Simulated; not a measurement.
Results of a calculation; reference values are marked as such.
Cf, 98 electrons, occupied as [Hg] 5f10 6p5 7s2 6d1 (not the ground configuration). Code: a radial shooting solver on a logarithmic mesh with Libxc functionals. Model: non-relativistic Kohn-Sham, PBE, spin-polarised, spherical densities, point nucleus; open shells are filled with parallel spins first (spin-orbit coupling, left out, can overturn this in heavy ions); relativity is left out, which matters for an element this heavy.

Normalised radial functions P(r) = r R(r), r in bohr:

r	5f down	7s up
0.001393	0.0000	0.0134
0.001949	0.0000	0.0177
0.002728	0.0000	0.0229
0.003787	0.0000	0.0283
0.005299	0.0000	0.0333
0.007415	0.0001	0.0359
0.01029	0.0002	0.0330
0.0144	0.0007	0.0209
0.02016	0.0022	-0.0027
0.02821	0.0070	-0.0339
0.03916	0.0203	-0.0563
0.05479	0.0554	-0.0448
0.07667	0.1340	0.0137
0.1064	0.2719	0.0749
0.1489	0.4529	0.0523
0.2084	0.5520	-0.0643
0.2916	0.3755	-0.1023
0.4049	-0.1285	0.0460
0.5665	-0.7397	0.1590
0.7928	-1.0421	-0.0111
1.101	-0.9185	-0.2365
1.54	-0.5893	-0.1710
2.155	-0.2872	0.1744
3.016	-0.1056	0.4816
4.186	-0.0295	0.5362
5.858	-0.0052	0.3551
8.197	-0.0005	0.1388
11.38	0.0000	0.0304
15.92	0.0000	0.0029

5f down: eigenvalue -12.928 eV, 1 radial node at r = 0.377 bohr, <r> = 1.08 bohr, 90 % of the charge inside 1.71 bohr. 7s up: eigenvalue -3.789 eV, 6 radial nodes at r = 0.0195, 0.0719, 0.175, 0.374, 0.782, 1.85 bohr, <r> = 4.40 bohr, 90 % of the charge inside 6.42 bohr.

The calculation behind this took 0.36 s (wall time) on one thread (processor not recorded).
